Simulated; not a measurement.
The bohrium ion Bh4+, configuration [Rn] 5f14 6d3. Calculated with a radial shooting solver on a logarithmic mesh with Libxc functionals: scalar-relativistic Kohn-Sham, OLYP, spin-polarised, spherical densities, finite nucleus; open shells are filled with parallel spins first (spin-orbit coupling, left out, can overturn this in heavy ions); Fermi nuclear charge, rms radius 5.97 fm (estimated from 0.836 A^(1/3) + 0.57 fm). Some entries of the table are withheld. Estimate them.

orbital,occ.,eigenvalue (Ry),r(max) (bohr),<r> (bohr)
1s down,1,-12486.34,0.005940,0.01069
1s up,1,-12486.34,0.005940,0.01069
2s up,1,-2489.279,0.03748,0.04483
2s down,1,-2489.271,0.03748,0.04483
2p up,3,-1930.418,0.03390,0.04412
2p down,3,-1930.411,0.03390,0.04412
3s up,1,-660.5656,0.1077,0.1165
3s down,1,-660.5630,0.1077,0.1165
3p up,3,-510.3117,0.1147,0.1247
3p down,3,-510.3090,0.1147,0.1247
3d up,5,-409.9416,0.09464,0.1146
3d down,5,-409.9366,0.09464,0.1146
4s up,1,-185.5700,0.2385,0.2489
4s down,1,-185.5644,0.2385,0.2489
4p up,3,-136.8205,0.2632,0.2757
4p down,3,-136.8153,0.2632,0.2757
4d up,5,-98.57071,0.2656,0.2845
4d down,5,-98.56444,0.2656,0.2845
4f up,7,-61.67979,0.2248,0.2717
4f down,7,-61.67388,0.2248,0.2717
5s up,1,-47.85270,0.4786,0.4962
5s down,1,-47.83930,0.4786,0.4962
5p up,3,-31.85019,0.5427,0.5692
5p down,3,-31.83966,0.5427,0.5693
5d up,5,-18.25514,0.5997,0.6484
5d down,5,-18.24607,0.5998,0.6482
6s up,1,-10.29884,0.9745,1.050
6s down,1,-10.23603,0.9721,1.044
6p up,3,-6.31650,1.186,1.309
6p down,3,-6.17878,1.177,1.298
5f up,7,(1),0.6849,0.8268
5f down,7,(2),0.6846,0.8210
6d up,3,-3.17938,1.562,1.801
7s up,0,-3.05506,2.162,2.348
6d down,0,-3.00979,1.548,1.847
7s down,0,-2.97765,2.259,2.427
7p up,0,-2.15993,2.798,3.013

Answer. 
(1) 5f up eigenvalue (Ry): -5.79328
(2) 5f down eigenvalue (Ry): -5.76429

Run time: the run behind this took 0.36 s (wall time) on one thread (processor not recorded).
